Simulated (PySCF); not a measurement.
Two species compared at the same levels of theory.

First species: C₃FN₂ (charge -1).
SMILES with atom numbers: `[N:1]#[C:2][C-:3]([F:4])[C:5]#[N:6]`

Structure used (PBE0-D3(BJ)/def2-SVP), in Å, numbered top down from 1:
```
atom  x, y, z in Å
N1    -2.2739   -0.8117   -0.0654
C2    -1.2282   -0.2717   -0.0588
C3     0.0016    0.3720   -0.0523
F4     0.0014    1.7491   -0.2118
C5     1.2307   -0.2536    0.1058
N6     2.2746   -0.7802    0.2394
```

Second species: C₂H₉NO₂Si₂.
SMILES: `CC(=O)O[SiH2]N[SiH3]`

Levels: CAM-B3LYP/def2-SVPD for HOMO energy, LUMO energy, HOMO–LUMO gap, static isotropic polarisability and electronic spatial extent ⟨r²⟩ about the centre of nuclear charge; TDDFT CAM-B3LYP/def2-SVPD for lowest singlet excitation; TDA CAM-B3LYP/def2-SVPD for lowest triplet excitation (Tamm–Dancoff); PBE0-D3(BJ)/def2-SVP for rotational constant A and rotational constant C. Geometries: PBE0-D3(BJ)/def2-SVP. All species are isolated and taken at one optimised geometry, non-relativistic unless stated. Electronic properties by PySCF.

The conformers computed, where there is a choice (atom-mapped SMILES and torsion angles):
- `[CH3:1][C:2](=[O:3])[O:4][SiH2:5][NH:6][SiH3:7]`: C1–C2–O4–Si5 179°, C2–O4–Si5–N6 -179°, O4–Si5–N6–Si7 83°

```json
{"property": "HOMO energy", "column X": "-2.16 eV", "column Y": "-9.22 eV"}
{"property": "LUMO energy", "column X": "4.80 eV", "column Y": "0.77 eV"}
{"property": "HOMO–LUMO gap", "column X": "6.96 eV", "column Y": "9.99 eV"}
{"property": "lowest singlet excitation", "column X": "2.98 eV", "column Y": "5.84 eV"}
{"property": "lowest triplet excitation (Tamm–Dancoff)", "column X": "2.62 eV", "column Y": "5.33 eV"}
{"property": "static isotropic polarisability", "column X": "55.9 au", "column Y": "90.0 au"}
{"property": "electronic spatial extent ⟨r²⟩ about the centre of nuclear charge", "column X": "566 bohr²", "column Y": "1651 bohr²"}
{"property": "rotational constant A", "column X": "6.376 GHz", "column Y": "4.413 GHz"}
{"property": "rotational constant C", "column X": "1.935 GHz", "column Y": "0.694 GHz"}
```

Which column belongs to which species?

Column X is the first species and column Y the second. The first has 6 atoms and 42 electrons, the second 16 and 72; their charges are -1 and 0, their HOMO energies -2.16 eV and -9.22 eV.

How does each property change from the first species to the second?

HOMO energy -7.06 eV; LUMO energy -4.03 eV; HOMO–LUMO gap +3.03 eV; lowest singlet excitation +2.86 eV; lowest triplet excitation (Tamm–Dancoff) +2.71 eV; static isotropic polarisability +34.1 au; electronic spatial extent ⟨r²⟩ about the centre of nuclear charge +1085 bohr²; rotational constant A -1.963 GHz; rotational constant C -1.241 GHz.

On the first: 1 of the 10 computed singlets lies in the visible range (750 to 380 nm, 1.65 to 3.26 eV), with an oscillator strength of 0.000. The vertical singlet–triplet gap S1 − T1 is 0.36 eV (TDDFT singlet less Tamm–Dancoff triplet; S1: HOMO→LUMO, weight 0.90; T1: HOMO→LUMO, weight 0.88). The geometry's basis has no diffuse functions, a weakness for an anion.

On the second: The 10 singlets span 5.84 to 8.32 eV, and their oscillator strengths add up to 0.22. The vertical singlet–triplet gap S1 − T1 is 0.51 eV (TDDFT singlet less Tamm–Dancoff triplet; S1: HOMO−1→LUMO+1, weight 0.60, beside HOMO→LUMO+1, weight 0.30; T1: HOMO−1→LUMO+1, weight 0.61).

Wall time of the runs with 6 to 16 atoms in the input: TDDFT CAM-B3LYP/def2-SVPD (2 runs), 19 s to 8.1 min each; PBE0-D3(BJ)/def2-SVP geometry optimisation (2 runs), 9.7 s to 9.6 min each. They ran on one thread of Arm Neoverse V2 or Intel Xeon at 2.5 GHz. The times give a sense of scale, and aren't a controlled comparison. The hosts were shared, so the times are rough.
